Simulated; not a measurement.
Gas-phase electronic energies from the program, PBE0-D4/def2-TZVP geometries. CBS: MP2 limit from def2 TZ/QZ plus the TZ coupled-cluster correction, frozen cores. This one scheme is used for every species. DFT in def2-TZVPP. One conformer a species, not always the lowest.

Reaction (hydrogenolysis of a C–C bond): `CCCC#CCCCC` + H₂ → `CCCC` + `C#CCCC`

```tsv
level	ΔE (eV)
LDA (SPW92)	-0.27
revPBE	-0.49
```

Question: What does CCSD(T)/CBS give? (Estimate.)

Answer: the program gave: -0.40 eV. The listed levels differ from it by 0.13, -0.09 eV.

Largest T1 diagnostic among the species: 0.010.

In def2-TZVPP, CCSD(T) changes the Hartree–Fock value by +0.27 eV (the triples alone add +0.06 eV) and MP2 changes it by +0.36 eV. The D4 term adds +0.16 eV with B3LYP and +0.10 eV with PBE0; it sums over pairs of atoms, weighted by their polarisabilities, and B3LYP, whose exchange is more repulsive, gets the larger term. Leaving LDA and LC-ωPBE aside and taking each functional with its dispersion term where it has one, the values, not all of them listed here, spread over 0.20 eV, from B2PLYP to revPBE-D4. LDA lies +0.15 eV from PBE without D4.

B3LYP here is the variant with VWN-RPA as its local correlation; programs differ in this.

CCSD(T)/CBS has its own doubt, a few kJ/mol and more with outer-core shells, so smaller differences from it don't rank the levels.

Wall times of runs on species here (2 to 25 atoms): revPBE-D4/def2-TZVPP single point (4 runs), 0.1 to 3.3 s each on 2 to 4 threads, plus one NVIDIA H100 GPU for one of the runs; PBE0-D4/def2-TZVP vibrational analysis (3 runs), 0.15 s to 3.1 min each on 2 to 4 threads. They ran on AMD EPYC 7R13 or Arm Neoverse V1 (where recorded). Some hosts and some GPUs were shared, so the times are rough. The program was a development build.
